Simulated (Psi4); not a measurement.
The Psi4 input:
```
memory 2 GB

molecule {
0 1
  F    -0.91618110    1.15238538   -0.29155080
  C    -0.46839157    0.05873261    0.32814171
  F    -1.11356005   -0.98802538   -0.19018830
  Cl    1.28015243   -0.11536838    0.05662272
  H    -0.68457158    0.12962689    1.40421534
}

set basis sto-3g

energy('pbe0')
print_variables()
```

What does this run give for the total energy, number of basis functions?


```json
{
 "total_energy": "-689.8668 Eh",
 "number_of_basis_functions": "25"
}
```
